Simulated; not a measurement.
The numbers below are computed, except where a source is named.
Species: the caesium ion Cs4+. Configuration: [Kr] 4d10 5s1.5 5p3.5 (fractional occupations, a model configuration). Level of theory: scalar-relativistic Kohn-Sham, PBEsol, spin-polarised, spherical densities, finite nucleus; open shells are filled with parallel spins first (spin-orbit coupling, left out, can overturn this in heavy ions); Fermi nuclear charge, rms radius 4.8041 fm (a radial shooting solver on a logarithmic mesh with Libxc functionals).

Normalised radial functions P(r) = r R(r), r in bohr:

```
   r/bohr * 4p down, o 4d up, + 5s down (the largest magnitude, 1.34, reaches the edge; | marks zero, & curves that meet)
 0.002422                             &+
 0.003205                             & +
  0.00424                             & +
 0.005566                             o*+
 0.007364                             o* +
 0.009744                             o* +
  0.01289                             o *+
  0.01706                             o  +*
  0.02239                             o +  *
  0.02963                             |&     *
   0.0392                            +| o      *
  0.05186                          +  |  o      *
  0.06862                        +    |    o    *
   0.0908                         +   |     * o
   0.1192                            &|          o
   0.1577                   *         |   +        o
   0.2086              *              |      +     o
   0.2761                 *           |    + o
   0.3653                         o + | *
   0.4833             o      +        |                 *
   0.6344     o              +        |                          *
   0.8394      o                      |+                      *
    1.111            o                |            +*
    1.469                    o        |    *             +
    1.944                          o  |*             +
    2.572                            o*       +
    3.377                             & +
    4.468                             &
    5.911                             &
```

4p down: eigenvalue -204.27 eV, 2 radial nodes at r = 0.115, 0.355 bohr, <r> = 0.738 bohr, 90 % of the charge inside 1.07 bohr. 4d up: eigenvalue -118.10 eV, 1 radial node at r = 0.333 bohr, <r> = 0.833 bohr, 90 % of the charge inside 1.26 bohr. 5s down: eigenvalue -64.611 eV, 4 radial nodes at r = 0.0323, 0.128, 0.340, 0.820 bohr, <r> = 1.63 bohr, 90 % of the charge inside 2.33 bohr.

The run behind this needed 0.21 s on one thread (processor not recorded).
